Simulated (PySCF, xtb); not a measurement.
C₂H₂BF₂N. Atoms are numbered in the order given.

```xyz
8

F      1.9405    -0.0800     0.0038
B      0.7230     0.2821     0.3541
C     -0.1253     1.5467     0.0918
N     -1.1102     0.7733    -0.2755
C     -0.6580    -0.5031     0.3715
F     -0.8046    -1.5937    -0.4314
H     -0.1328     2.6314    -0.0704
H     -1.2346    -0.6527     1.2978
```
Charge 0, spin multiplicity 1.

The structure is a stationary point at r2SCAN-D4/def2-SVP. The structure was generated by enumeration; whether it is a known compound was not checked.

Computed with C-PCM-PBE0/def2-SVP in PySCF.

The values are the electrostatic part of the solvation free energy, E(continuum) − E(gas) at the gas-phase geometry, in a cavity of scaled van der Waals radii (PySCF's table); cavitation and dispersion terms are not included. In vacuum the orbital gap is 6.10 eV. The dipole moment in vacuum is 2.52 D.

```
solvent       ε  ΔG(elec) (kcal/mol)  dipole (D)  gap (eV)
--------  -----  -------------------  ----------  --------
water     78.36                 -4.5        3.14      6.21
benzene    2.27                 -2.4        2.84      6.16
n-hexane   1.88                 -1.9        2.78      6.15
```

For comparison, GFN2-xTB/ALPB(water) (xtb, at the GFN2-xTB geometry, all terms of that model) gives -3.8 kcal/mol.
